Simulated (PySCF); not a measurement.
Choosing a molecule for a target property.

All species are isolated and taken at one optimised geometry, non-relativistic unless stated; the electronic structure was computed with PySCF and density fitting.

Dipoles, sizes and rotational constants follow the conformer. The torsions of the flexible species, by atom-mapped SMILES:
- `[CH3:1][NH:2][Si@H:3]([NH2:4])[CH2:5][CH:6]([F:7])[F:8]`: C1–N2–Si3–N4 -75°, N2–Si3–C5–C6 48°, Si3–C5–C6–F7 -71°, H–N4–Si3–N2 -177°, H–N4–Si3–N2 44°
- `[O:1]=[C:2]1[C:3]([CH2:4][Cl:5])=[CH:6][C@@H:7]1[CH2:8][Cl:9]`: C2–C3–C4–Cl5 92°, C6–C7–C8–Cl9 -47°
- `[F:1][C:2]([F:3])([F:4])[CH2:5][S:6][SiH2:7][SiH3:8]`: F1–C2–C5–S6 169°, C2–C5–S6–Si7 73°, C5–S6–Si7–Si8 159°
- `[CH3:1][NH2+:2][CH2:3][CH2:4][C:5]([F:6])([F:7])[F:8]`: C1–N2–C3–C4 -110°, N2–C3–C4–C5 60°, C3–C4–C5–F6 49°
- `[CH3:1][CH2:2][CH2:3][F:4]`: C1–C2–C3–F4 180°
- `[CH2:1]=[CH:2][PH:3][C:4](=[O:5])[O:6][CH3:7]`: C1–C2–P3–C4 114°, C2–P3–C4–O5 -126°, P3–C4–O6–C7 177°

The conformers of `N[SiH](N)[C@H](F)CCF` aren't listed.

(1) Wanted: HOMO–LUMO gap below 8.3 eV (CAM-B3LYP/def2-SVPD) and lowest triplet excitation (Tamm–Dancoff) below 4.4 eV (TDA CAM-B3LYP/def2-SVPD), at GFN2-xTB geometries. Which candidate meets both?
A. `CN[Si@H](N)CC(F)F` (C3H10F2N2Si)
B. `C(F)(F)(F)CC[NH2+]C` ([C4H9F3N]+)
C. `Cn1nc(pc1C)C` (C5H9N2P)
D. `FC(F)(F)CS[SiH2][SiH3]` (C2H7F3SSi2)
E. `N[SiH](N)[C@H](F)CCF` (C3H10F2N2Si)
F. `O=C1C(CCl)=C[C@@H]1CCl` (C6H6Cl2O)
G. `CCCF` (C3H7F)

(2) Wanted: HOMO energy above -8.4 eV (CAM-B3LYP/def2-SVPD) and lowest singlet excitation below 6 eV (TDDFT CAM-B3LYP/def2-SVPD), at GFN2-xTB geometries. Which candidate meets both?
A. `Cc1nn(C)c(C)p1` (C5H9N2P)
B. `CN[Si@H](N)CC(F)F` (C3H10F2N2Si)
C. `FC(F)(F)CS[SiH2][SiH3]` (C2H7F3SSi2)
D. `CCCF` (C3H7F)
E. `C(CC[NH2+]C)(F)(F)F` ([C4H9F3N]+)
F. `O=C1C(CCl)=C[C@@H]1CCl` (C6H6Cl2O)

(3) Wanted: smallest rotational constant between 0.5 GHz and 0.7 GHz (GFN2-xTB) and electronic spatial extent ⟨r²⟩ about the centre of nuclear charge above 1100 bohr² (CAM-B3LYP/def2-SVPD), at GFN2-xTB geometries. Which candidate meets both?
A. `N[Si@@H](NC)CC(F)F` (C3H10F2N2Si)
B. `C[NH2+]CCC(F)(F)F` ([C4H9F3N]+)
C. `CCCF` (C3H7F)
D. `C=CPC(=O)OC` (C4H7O2P)
E. `O=C1C(CCl)=C[C@@H]1CCl` (C6H6Cl2O)
F. `FC(F)(F)CS[SiH2][SiH3]` (C2H7F3SSi2)
G. `Cc1nn(c(p1)C)C` (C5H9N2P)

(4) Wanted: static isotropic polarisability between 90 au and 100 au (CAM-B3LYP/def2-SVPD) and dipole moment above 2.2 D (CAM-B3LYP/def2-SVPD), at GFN2-xTB geometries. Which candidate meets both?
A. `CCCF` (C3H7F)
B. `CN[Si@H](N)CC(F)F` (C3H10F2N2Si)
C. `O=C1C(CCl)=C[C@@H]1CCl` (C6H6Cl2O)
D. `C(CS[SiH2][SiH3])(F)(F)F` (C2H7F3SSi2)

Answers

(1) F. Computed values:
| species | HOMO–LUMO gap | lowest triplet excitation (Tamm–Dancoff) |
| --- | --- | --- |
| O=C1C(CCl)=C[C@@H]1CCl (C6H6Cl2O) | 8.19 eV | 3.57 eV |
| Cn1nc(pc1C)C (C5H9N2P) | 8.42 eV | 3.74 eV |
| FC(F)(F)CS[SiH2][SiH3] (C2H7F3SSi2) | 8.90 eV | 5.07 eV |
| CN[Si@H](N)CC(F)F (C3H10F2N2Si) | 9.25 eV | 5.95 eV |
| N[SiH](N)[C@H](F)CCF (C3H10F2N2Si) | 9.64 eV | 6.22 eV |
| CCCF (C3H7F) | 12.16 eV | 8.77 eV |
| C(F)(F)(F)CC[NH2+]C ([C4H9F3N]+) | 12.72 eV | 9.65 eV |

(2) A. Computed values:
| species | HOMO energy | lowest singlet excitation |
| --- | --- | --- |
| C(CC[NH2+]C)(F)(F)F ([C4H9F3N]+) | -16.54 eV | 9.88 eV |
| CCCF (C3H7F) | -10.80 eV | 9.05 eV |
| O=C1C(CCl)=C[C@@H]1CCl (C6H6Cl2O) | -9.04 eV | 3.99 eV |
| FC(F)(F)CS[SiH2][SiH3] (C2H7F3SSi2) | -8.59 eV | 5.60 eV |
| CN[Si@H](N)CC(F)F (C3H10F2N2Si) | -8.25 eV | 6.15 eV |
| Cc1nn(C)c(C)p1 (C5H9N2P) | -7.61 eV | 5.49 eV |

(3) E. Computed values:
```csv
species,smallest rotational constant,electronic spatial extent ⟨r²⟩ about the centre of nuclear charge
FC(F)(F)CS[SiH2][SiH3] (C2H7F3SSi2),0.481 GHz,2233 bohr²
O=C1C(CCl)=C[C@@H]1CCl (C6H6Cl2O),0.559 GHz,1965 bohr²
N[Si@@H](NC)CC(F)F (C3H10F2N2Si),0.803 GHz,1443 bohr²
Cc1nn(c(p1)C)C (C5H9N2P),1.036 GHz,1160 bohr²
C=CPC(=O)OC (C4H7O2P),1.185 GHz,1053 bohr²
C[NH2+]CCC(F)(F)F ([C4H9F3N]+),1.270 GHz,978 bohr²
CCCF (C3H7F),3.539 GHz,368 bohr²
```

(4) C. Computed values:
```csv
species,static isotropic polarisability,dipole moment
CCCF (C3H7F),39.8 au,2.03 D
CN[Si@H](N)CC(F)F (C3H10F2N2Si),79.5 au,3.19 D
O=C1C(CCl)=C[C@@H]1CCl (C6H6Cl2O),97.6 au,3.73 D
C(CS[SiH2][SiH3])(F)(F)F (C2H7F3SSi2),104.9 au,2.31 D
```

Cost: 8 timed runs behind this (TDDFT CAM-B3LYP/def2-SVPD; inputs of 11 to 18 atoms) took 11 s to 2.4 min of wall time each (median 98 s), on one thread of various Arm Neoverse and Intel Xeon processors (where recorded). Some hosts were shared with other jobs.
